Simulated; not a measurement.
The numbers below are computed, except where a source is named.
Species: the helium ion He+. Configuration: 1s1. Level of theory: Dirac Kohn-Sham, LDA (Slater exchange, Perdew-Zunger correlation), spin-unpolarised, spherical densities, finite nucleus; Gaussian nuclear charge, rms radius 1.6755 fm (a radial shooting solver on a logarithmic mesh with Libxc functionals).

Normalised radial functions P(r) = r R(r) (large component), r in bohr:

| r | 1s1/2 | 2p1/2 |
|---|---|---|
| 0.02757 | 0.1413 | 0.0005 |
| 0.03367 | 0.1705 | 0.0008 |
| 0.04113 | 0.2052 | 0.0011 |
| 0.05023 | 0.2461 | 0.0017 |
| 0.06135 | 0.2940 | 0.0025 |
| 0.07494 | 0.3494 | 0.0037 |
| 0.0908 | 0.4102 | 0.0053 |
| 0.1109 | 0.4812 | 0.0078 |
| 0.1355 | 0.5597 | 0.0113 |
| 0.1654 | 0.6439 | 0.0164 |
| 0.2021 | 0.7312 | 0.0236 |
| 0.2448 | 0.8139 | 0.0333 |
| 0.2991 | 0.8931 | 0.0472 |
| 0.3653 | 0.9576 | 0.0661 |
| 0.4461 | 0.9986 | 0.0915 |
| 0.5449 | 1.0070 | 0.1247 |
| 0.6656 | 0.9751 | 0.1670 |
| 0.8064 | 0.9032 | 0.2165 |
| 0.985 | 0.7872 | 0.2769 |
| 1.203 | 0.6392 | 0.3435 |
| 1.469 | 0.4761 | 0.4108 |
| 1.795 | 0.3193 | 0.4702 |
| 2.192 | 0.1886 | 0.5110 |
| 2.656 | 0.0984 | 0.5227 |
| 3.244 | 0.0417 | 0.4995 |
| 3.963 | 0.0141 | 0.4397 |
| 4.84 | 0.0036 | 0.3517 |
| 5.911 | 0.0007 | 0.2509 |
| 7.22 | 0.0001 | 0.1559 |
| 8.748 | 0.0000 | 0.0842 |
| 10.69 | 0.0000 | 0.0362 |
| 13.05 | 0.0000 | 0.0121 |

1s1/2: eigenvalue -38.385 eV, 0 radial nodes, <r> = 0.795 bohr, 90 % of the charge inside 1.42 bohr. 2p1/2 (empty): eigenvalue -4.891 eV, 0 radial nodes, <r> = 3.44 bohr, 90 % of the charge inside 5.67 bohr.

Time and hardware: the run behind this needed 0.04 s on one thread (processor not recorded).
